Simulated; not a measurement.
Reaction (substitution at a C–C bond): `CCC(C)(C)O` + `NB(F)F` → `CNB(F)F` + `CC(C)(C)O`

Isolated molecules relaxed with PBE0-D4/def2-TZVP; ΔE leaves out vibrations. CCSD(T)/CBS is the MP2 limit (def2-TZVPP, def2-QZVPP) plus CCSD(T) − MP2 in def2-TZVPP, frozen cores. Functionals use def2-TZVPP. B3LYP here is the variant with VWN-RPA as its local correlation; programs differ in this. Each species was taken in one conformer, which may not be the lowest.

Question: Is it downhill or uphill in electronic energy at CCSD(T)/CBS, and by how much? (An estimate is asked.)

Answer: The calculation gave: Uphill: ΔE = +0.33 eV.

Question: What do these levels give: r2SCAN-D4, ωB97X-V, ωB97M-V, B2PLYP, PBE, r2SCAN, PBE0, B3LYP, MP2/def2-TZVPP, CCSD/def2-TZVPP, MP2/def2-QZVPP, SCS-MP2/def2-QZVPP? (Best estimate.)

Answer: Computed: r2SCAN-D4 0.30, ωB97X-V 0.29, ωB97M-V 0.32, B2PLYP 0.27, PBE 0.25, r2SCAN 0.29, PBE0 0.27, B3LYP 0.23, MP2/def2-TZVPP 0.36, CCSD/def2-TZVPP 0.31, MP2/def2-QZVPP 0.36, SCS-MP2/def2-QZVPP 0.32 eV.

Largest T1 diagnostic among the species: 0.011.

The D4 term adds +0.05 eV with B3LYP and +0.03 eV with PBE0; it sums over pairs of atoms, weighted by their polarisabilities, and B3LYP, whose exchange is more repulsive, gets the larger term. In def2-TZVPP, CCSD(T) changes the Hartree–Fock value by +0.10 eV (the triples alone add +0.01 eV) and MP2 changes it by +0.14 eV.

Wall times of runs on species here (6 to 18 atoms): PBE0-D4/def2-TZVPP single point (4 runs), 1.7 to 6 s each on 2 to 4 threads, plus one NVIDIA H100 GPU for one of the runs; PBE0-D4/def2-TZVP vibrational analysis (2 runs), 53 s to 2.9 min each on 2 threads. They ran on AMD EPYC 7R13 or Arm Neoverse V1 (where recorded). Some hosts and some GPUs were shared, so the times are rough. The program was a development build.
